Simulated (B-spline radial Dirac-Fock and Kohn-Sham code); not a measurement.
# Core and valence levels of Ra³⁹⁺

System: Ra³⁹⁺, [Kr] 4d10 4f3; nuclear rms radius 5.7211 fm (A = 226).

Level of theory: Dirac-Fock ΔSCF + Breit + QED; a B-spline atomic structure program. No correlation. Energies are counted from the vacuum level.

All terms are in eV, carry their sign (relaxation lowers the binding energy) and add up to the binding energy; ⟨r⟩ is the mean radius of the orbital in the initial state.

| subshell | −ε (Koopmans) | relaxation | Gaunt | retardation | self-energy | vacuum polarisation | binding energy | ⟨r⟩ (bohr) |
| --- | --- | --- | --- | --- | --- | --- | --- | --- |
| K | 106231.6 | -75.07 | -455.55 | 43.67 | -285.76 | 66.98 | 105525.8 | 0.015 |
| L1 | 20975.0 | -35.26 | -55.03 | 4.28 | -45.35 | 10.16 | 20853.8 | 0.060 |
| L2 | 20225.1 | -40.66 | -92.72 | 9.29 | -3.05 | 0.99 | 20099.0 | 0.049 |
| L3 | 17146.3 | -35.51 | -60.54 | 13.98 | -4.06 | -0.31 | 17059.9 | 0.059 |
| M1 | 6451.8 | -12.25 | -11.33 | 0.88 | -10.76 | 2.38 | 6420.8 | 0.156 |
| M2 | 6115.3 | -13.44 | -18.81 | 1.60 | -1.00 | 0.26 | 6083.9 | 0.147 |
| M3 | 5398.3 | -11.43 | -12.08 | 2.88 | -1.10 | -0.09 | 5376.5 | 0.164 |
| M4 | 4865.0 | -14.09 | -8.56 | 0.80 | 0.68 | -0.10 | ? | 0.142 |
| M5 | 4717.7 | -13.36 | -6.14 | 0.87 | 0.30 | -0.10 | 4699.3 | 0.147 |
| N1 | 2662.6 | -2.30 | -3.32 | 0.31 | -3.18 | 0.71 | 2654.9 | 0.328 |
| N2 | 2510.5 | -2.43 | -5.33 | 0.49 | -0.28 | 0.08 | 2503.0 | 0.325 |
| N3 | 2299.6 | -1.96 | -3.36 | 0.87 | -0.32 | -0.03 | 2294.8 | 0.352 |
| N4 | 2054.6 | -2.20 | -2.21 | 0.26 | 0.18 | -0.03 | 2050.6 | 0.343 |
| N5 | 2012.7 | -2.02 | -1.53 | 0.29 | 0.08 | -0.03 | 2009.5 | 0.351 |
| N6,7 | 1724.7 | -2.45 | -0.30 | 0.07 | 0.14 | -0.02 | 1722.1 | 0.328 |

Task: Which binding energy belongs in the row of M4?

Result: 4843.8 eV, the sum of the terms in that row (to rounding).

For the deepest level, K (1s), the Breit terms make up -0.390 % of the binding energy, QED -0.207 % and orbital relaxation -0.071 %.

Going to the tabulated ground configuration of the next ion removes an electron from N6,7 (4f), computed at 1722.1 eV. NIST lists 1750 ± 90 eV as the ionisation energy of this species (theoretical), +27.88 eV from the computed value, within the stated uncertainty.
